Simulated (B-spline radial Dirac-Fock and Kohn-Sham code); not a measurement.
## Levels of muonic ²³¹Pa

Nucleus: ²³¹Pa, Fermi distribution (skin thickness 2.3 fm), rms radius 5.6995 fm (empirical formula).

Model: the Dirac equation of a negative muon with reduced mass in the field of a spherical finite nucleus, with the Uehling potential to all orders; nuclear polarisation, deformation, hyperfine structure, self-energy, higher-order vacuum polarisation, relativistic recoil and electron screening are left out. Program: a B-spline atomic structure program. For strongly deformed nuclei the low levels mix with nuclear rotations, which this model lacks.

| level | binding (keV) | point nucleus, no QED (keV) | vacuum polarisation (keV) | ⟨r⟩ (fm) |
| --- | --- | --- | --- | --- |
| 1s1/2 | 12120 | 26650 | 75.278 | 7.9 |
| 2s1/2 | 4276 | 6886 | 23.231 | 22.6 |
| 2p1/2 | 5846 | 6886 | 39.654 | 14.1 |
| 2p3/2 | 5616 | 5991 | 36.662 | 14.8 |
| 3s1/2 | 2124 | 2955 | 9.307 | 45.9 |
| 3p1/2 | 2612 | 2955 | 13.483 | 34.8 |
| 3p3/2 | 2553 | 2688 | 12.871 | 35.6 |
| 3d3/2 | 2692 | 2688 | 13.963 | 27.9 |
| 3d5/2 | 2629 | 2620 | 12.960 | 28.9 |
| 4d3/2 | 1509 | 1509 | 6.094 | 56.5 |
| 4d5/2 | 1483 | 1479 | 5.724 | 57.7 |
| 4f5/2 | 1484 | 1479 | 5.086 | 49.1 |
| 4f7/2 | 1470 | 1465 | 4.912 | 49.9 |
| 5f5/2 | 949.4 | 946.9 | 2.579 | 86.4 |
| 5f7/2 | 942.2 | 939.7 | 2.495 | 87.2 |
| 5g7/2 | 941.9 | 939.7 | 2.175 | 76.0 |
| 5g9/2 | 937.7 | 935.5 | 2.136 | 76.6 |
| 6g7/2 | 654.0 | 652.8 | 1.210 | 121.9 |
| 6g9/2 | 651.6 | 650.4 | 1.188 | 122.5 |
| 6h9/2 | 651.4 | 650.4 | 1.019 | 108.5 |
| 6h11/2 | 649.8 | 648.8 | 1.008 | 108.9 |

Q: By how much does the finite nuclear size lower the 1s binding energy?

A: By 14600 keV, 54.79 % of the point-nucleus value (point value plus vacuum polarisation less the binding energy). The 1s orbit has ⟨r⟩ = 7.9 fm.

Values without a named source are computed, but for edge energies of neutral atoms, which are taken from tables.
